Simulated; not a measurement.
`O=C=NB(F)F` + `C[SeH]` → `C[Se]B(F)F` + `N=C=O` at 400 K and 1 bar (ligand exchange at a B–N bond).

Gas-phase electronic energies from the program, PBE0-D4/def2-TZVP geometries. CCSD(T)/CBS adds triple-zeta CCSD(T) − MP2 to the extrapolated MP2 energy (def2 sets, frozen cores). This one scheme is used for every species. For Se outer-core shells are correlated without core-valence functions, which leaves a few kJ/mol of doubt a bond. Scalar relativity is left out up to krypton. Each species was taken in one conformer, which may not be the lowest.

```
     species  CCSD(T)/CBS energy (Eh)  H − E (kJ/mol)  S (J/(mol·K))
`O=C=NB(F)F`               -392.46591            88.0          345.6
    `C[SeH]`              -2441.15625           135.4          284.5
`C[Se]B(F)F`              -2665.08866           154.8          374.6
     `N=C=O`               -168.51995            72.4          252.4
```

H − E and S are ideal-gas, rigid-rotor, harmonic terms from PBE0-D4/def2-TZVP, for one conformer and one mirror image of each species. 1 Eh = 2625.50 kJ/mol, R = 8.31446 J/(mol·K).

**Question.** By hand: ΔE, ΔH, ΔS and ΔG.

**Answer.** ΔE = (-2665.08866) + (-168.51995) − (-392.46591) − (-2441.15625) = 0.01355 Eh = 35.6 kJ/mol. Δ(H − E) = 154.8 + 72.4 − 88.0 − 135.4 = 3.8, so ΔH = 39.4 kJ/mol. ΔS = 374.6 + 252.4 − 345.6 − 284.5 = -3.1 J/(mol·K). ΔG = 39.4 − 400 × (-3.1)/1000 = 40.6 kJ/mol.

**Question.** By hand: the equilibrium constant, and the temperature at which ΔG would vanish if ΔH and ΔS stayed fixed.

**Answer.** log₁₀ K = −ΔG/(RT ln 10) = -5.3. ΔH and −TΔS have one sign here, so there is no such temperature.

The number of gas molecules stays the same, so ΔS is small and ΔH decides. A doubt of 5 kJ/mol in ΔE shifts log₁₀ K by 0.7 here. Other conformers and mirror images would add mixing entropy, several J/(mol·K) or more a flexible species. These are equilibria of isolated gas molecules and say nothing of rates. Largest T1 diagnostic: 0.018 (customary marks: 0.02 for closed shells, 0.045 for open ones).

ΔS is within the doubt of such terms, so its sign, and with it that verdict, could turn.

Wall times of runs on species here (4 to 8 atoms): PBE0-D4/def2-TZVP relaxation (4 runs), 9.5 to 38 s each; PBE0-D4/def2-TZVP vibrational analysis (4 runs), 16 s to 1.8 min each. They ran on 2 to 4 threads of Arm Neoverse V1 (where recorded). Some hosts were shared, and the program was a development build.
